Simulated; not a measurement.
Ligand-field states of trans-Cu(OH)2(SMe2)2 (C₄H₁₄CuO₂S₂) at its PBE-D4/def2-SVP geometry (relaxed as a doublet).

```xyz
23

Cu    0.035    0.023    0.100
O     0.282    1.826   -0.320
H     1.156    1.983   -0.719
S     2.277   -0.676   -0.757
C     1.637   -2.133   -1.643
C     2.759   -1.468    0.811
H     0.805   -2.530   -1.020
H     2.450   -2.869   -1.802
H     1.263   -1.777   -2.622
H     1.841   -1.938    1.226
H     3.572   -2.199    0.633
H     3.124   -0.664    1.479
O    -0.161   -1.748    0.658
H    -1.067   -1.926    0.970
S    -2.339    0.637    0.586
C    -2.573    1.528   -0.986
C    -1.880    2.036    1.658
H    -1.599    2.017   -1.210
H    -3.410    2.249   -0.893
H    -2.821    0.771   -1.753
H    -0.974    2.498    1.209
H    -2.727    2.745    1.739
H    -1.652    1.616    2.656
```

CASSCF(9,5) on the Cu 3d shell in def2-SVP, averaged with equal weights over 5 doublets, then SC-NEVPT2; no spin–orbit coupling. The space holds no ligand orbitals and no second d shell, so covalent complexes are described poorly.

**Question.** Estimate the states' energies above the lowest.

**Answer.** 
```tsv
state	CASSCF (eV)	NEVPT2 (eV)
doublet 1	0.00	0.00
doublet 2	1.04	1.36
doublet 3	1.08	1.57
doublet 4	1.51	2.00
doublet 5	1.61	2.14
```
The lowest NEVPT2 state is a doublet. Hardware: 2 threads of AMD EPYC 7R13 on a shared host and a share (18 GiB) of an NVIDIA H100 80GB HBM3. Wall time 29 s, peak host memory 1.6 GiB.
